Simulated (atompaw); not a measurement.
# Cutoff test, cobalt (Co), PAW (atompaw)

* Element: Co
* Generator: atompaw 4.2.0.5
* Type: PAW
* Functional: PBEsol
* Relativity: scalar-relativistic
* Frozen core: [Ne]
* Valence charge: 17
* Reference configuration: 3s2 3p6 3d8 4s1 4p0
* Partial waves: 3s (bound); 4s (bound); 3p (bound); 4p (bound, empty); 3d (bound); 3d channel at 1.9 Ry
* Local potential: troulliermartins scheme with l = 3 at 0 Ry, radius 1.35 bohr
* Core correction: smooth core density matched at 0.95 bohr
* Augmentation charge: besselshape compensation charge, radius 1.42 bohr; PAW radius 1.75 bohr; waves and projectors: bloechl

The pseudo-atom Hamiltonian at the reference potential is diagonalised in spherical Bessel functions j_l(qr) that vanish at 20 bohr, with q² up to the cutoff. All-electron valence levels (Ry): 3s -7.1541, 4s -0.3218, 3p -4.4719, 4p -0.0557, 3d -0.3129.

Problem. How do the lowest levels (Ry) of each channel move with the cutoff, and are there ghosts?

Solution.

```json
{"cutoff (Ry)": "8", "s #1": "-3.6049", "s #2": "-0.1926", "s #3": "0.0229", "p #1": "-1.3171", "p #2": "0.0002", "d #1": "0.0606", "d #2": "0.1467", "f #1": "0.1106", "Σ f·Δε (mRy)": "29145.0"}
{"cutoff (Ry)": "12", "s #1": "-5.0653", "s #2": "-0.2606", "s #3": "0.0151", "p #1": "-2.1072", "p #2": "-0.0128", "d #1": "0.0602", "d #2": "0.1440", "f #1": "0.1106", "Σ f·Δε (mRy)": "21412.1"}
{"cutoff (Ry)": "18", "s #1": "-6.3747", "s #2": "-0.3012", "s #3": "0.0112", "p #1": "-3.0703", "p #2": "-0.0279", "d #1": "0.0588", "d #2": "0.1338", "f #1": "0.1106", "Σ f·Δε (mRy)": "12963.3"}
{"cutoff (Ry)": "30", "s #1": "-7.0399", "s #2": "-0.3173", "s #3": "0.0097", "p #1": "-4.0780", "p #2": "-0.0459", "d #1": "-0.0147", "d #2": "0.0671", "f #1": "0.1106", "Σ f·Δε (mRy)": "4982.5"}
{"cutoff (Ry)": "40", "s #1": "-7.1408", "s #2": "-0.3208", "s #3": "0.0094", "p #1": "-4.3437", "p #2": "-0.0518", "d #1": "-0.1864", "d #2": "0.0633", "f #1": "0.1106", "Σ f·Δε (mRy)": "1808.9"}
{"cutoff (Ry)": "50", "s #1": "-7.1482", "s #2": "-0.3216", "s #3": "0.0094", "p #1": "-4.4424", "p #2": "-0.0545", "d #1": "-0.2671", "d #2": "0.0628", "f #1": "0.1106", "Σ f·Δε (mRy)": "555.9"}
{"cutoff (Ry)": "60", "s #1": "-7.1484", "s #2": "-0.3216", "s #3": "0.0093", "p #1": "-4.4655", "p #2": "-0.0553", "d #1": "-0.2966", "d #2": "0.0626", "f #1": "0.1106", "Σ f·Δε (mRy)": "181.3"}
{"cutoff (Ry)": "80", "s #1": "-7.1514", "s #2": "-0.3217", "s #3": "0.0093", "p #1": "-4.4713", "p #2": "-0.0556", "d #1": "-0.3115", "d #2": "0.0626", "f #1": "0.1106", "Σ f·Δε (mRy)": "20.5"}
{"cutoff (Ry)": "110", "s #1": "-7.1539", "s #2": "-0.3218", "s #3": "0.0093", "p #1": "-4.4717", "p #2": "-0.0556", "d #1": "-0.3129", "d #2": "0.0625", "f #1": "0.1106", "Σ f·Δε (mRy)": "2.6"}
{"cutoff (Ry)": "140", "s #1": "-7.1541", "s #2": "-0.3218", "s #3": "0.0093", "p #1": "-4.4719", "p #2": "-0.0557", "d #1": "-0.3129", "d #2": "0.0625", "f #1": "0.1106", "Σ f·Δε (mRy)": "0.4"}
{"cutoff (Ry)": "180", "s #1": "-7.1541", "s #2": "-0.3218", "s #3": "0.0093", "p #1": "-4.4719", "p #2": "-0.0557", "d #1": "-0.3129", "d #2": "0.0625", "f #1": "0.1106", "Σ f·Δε (mRy)": "0.0"}
{"cutoff (Ry)": "400", "s #1": "-7.1541", "s #2": "-0.3218", "s #3": "0.0093", "p #1": "-4.4719", "p #2": "-0.0557", "d #1": "-0.3129", "d #2": "0.0625", "f #1": "0.1106", "Σ f·Δε (mRy)": "0.0"}
```

Result: no extra level below or beside the all-electron valence levels (s, p, d, f tested); 10 mRy is reached at 90 Ry and 1 mRy at 140 Ry.

Timing: the atompaw run behind this needed 7 s (wall time) on one thread (processor not recorded).
